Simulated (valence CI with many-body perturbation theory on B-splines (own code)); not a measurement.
## Db⁷⁴⁺: calculated level list

Computed by valence CI with perturbative core correlation (CI+MBPT): three valence electrons over a frozen Dirac-Fock core [Ar] 3d10, a basis of 9 s, 9 p, 8 d, 6 f, 3 g, 1 h functions for each j, with the one-electron correlation potential Σ1, the two-electron term Σ2, the three-electron term Σ3, Breit, model QED; selected CI, second order for the rest, scaled by the run's own slope (own B-spline code, finite nucleus).

No measured spectrum was set against this ion. As an estimate, large intervals hold to a few tenths of a per cent, small ones and those within an open d or f shell to about a per cent.

Levels 1 to 33 of 33, with energies above the lowest level, (4s^2 4p1/2) J=1/2. "Leading %" is the weight of the configuration and term that name the level; weights of strongly mixed levels are sums over their largest components and can fall short, so below about 35 % the name and the second component can differ from the true leading terms, or belong to a minority configuration. In the jj column 3d3/2^4 stands for four electrons in 3d with j = 3/2.

```
No.  Configuration  Term    J  E (× 10³ cm⁻¹)  Leading %      g              Leading jj
  1         4s2 4p   2P°  1/2            0.00        100  0.647      4s^2 4p1/2 (100 %)
  2         4s 4p2    4P  1/2          1528.5         48  2.035      4s 4p1/2^2 (100 %)
  3         4s2 4p   2P°  3/2          5327.0        100  1.321      4s^2 4p3/2 (100 %)
  4         4s 4p2    4P  3/2          6660.1         87  1.615  4s 4p1/2 4p3/2 (100 %)
  5         4s 4p2    2D  5/2          6779.3         64  1.326   4s 4p1/2 4p3/2 (99 %)
  6         4s 4p2    2D  3/2          6927.3         55  1.013   4s 4p1/2 4p3/2 (95 %)
  7         4s 4p2    2P  1/2          6951.2         68  1.300  4s 4p1/2 4p3/2 (100 %)
  8         4s2 4d    2D  3/2          7585.3         94  0.798       4s^2 4d3/2 (94 %)
  9            4p3   2P°  3/2          8447.1         46  1.306    4p1/2^2 4p3/2 (94 %)
 10         4s2 4d    2D  5/2          8574.3         99  1.190       4s^2 4d5/2 (99 %)
 11       4s 4p 4d   4F°  3/2          8802.4         75  0.514   4s 4p1/2 4d3/2 (98 %)
 12       4s 4p 4d   4F°  5/2          8918.1         38  1.010   4s 4p1/2 4d3/2 (99 %)
 13       4s 4p 4d   4D°  1/2          9090.7         53  0.422  4s 4p1/2 4d3/2 (100 %)
 14       4s 4p 4d   2P°  3/2          9127.5         32  1.236   4s 4p1/2 4d3/2 (96 %)
 15       4s 4p 4d   4P°  5/2          9921.9         39  1.353  4s 4p1/2 4d5/2 (100 %)
 16       4s 4p 4d   2F°  7/2           10017         40  1.229   4s 4p1/2 4d5/2 (99 %)
 17       4s 4p 4d   2F°  5/2           10093         51  1.032   4s 4p1/2 4d5/2 (99 %)
 18       4s 4p 4d   2P°  3/2           10113         39  1.118   4s 4p1/2 4d5/2 (98 %)
 19         4p2 4d    2D  3/2           10548         43  0.781    4p1/2^2 4d3/2 (99 %)
 20         4s2 4f   2F°  5/2           10841         99  0.847       4s^2 4f5/2 (99 %)
 21         4s2 4f   2F°  7/2           11169         98  1.134       4s^2 4f7/2 (98 %)
 22         4p2 4d    2D  5/2           11650         36  1.186    4p1/2^2 4d5/2 (97 %)
 23         4s 4p2    4P  5/2           12043         62  1.435       4s 4p3/2^2 (97 %)
 24       4s 4p 4f    4G  5/2           12174         67  0.698   4s 4p1/2 4f5/2 (98 %)
 25         4s 4p2    2S  1/2           12272         67  1.959      4s 4p3/2^2 (100 %)
 26       4s 4p 4f    4G  7/2           12273         38  0.990   4s 4p1/2 4f5/2 (98 %)
 27         4s 4p2    2P  3/2           12283         39  1.010       4s 4p3/2^2 (66 %)
 28       4s 4p 4f    2D  5/2           12339         30  1.069   4s 4p1/2 4f5/2 (96 %)
 29       4s 4p 4f    4F  3/2           12367         32  0.828   4s 4p1/2 4f5/2 (66 %)
 30       4s 4p 4f    4D  7/2           12524         38  1.220   4s 4p1/2 4f7/2 (99 %)
 31       4s 4p 4f    2G  9/2           12625         41  1.177  4s 4p1/2 4f7/2 (100 %)
 32       4s 4p 4f    2G  7/2           12657         44  1.051   4s 4p1/2 4f7/2 (99 %)
 33       4s 4p 4f    2D  5/2           12678         42  1.065   4s 4p1/2 4f7/2 (96 %)
```

The ionisation energy to 4s2 1S_0 of the next ion comes out as 6385.8 eV (NIST: 6380 ± 90 eV (theoretical)). All 33 levels together are meant to be complete up to 13130 × 10³ cm⁻¹.

Timing: the calculation behind this needed 37 s on one thread of Arm Neoverse V1. The host was shared, so the time is rough.
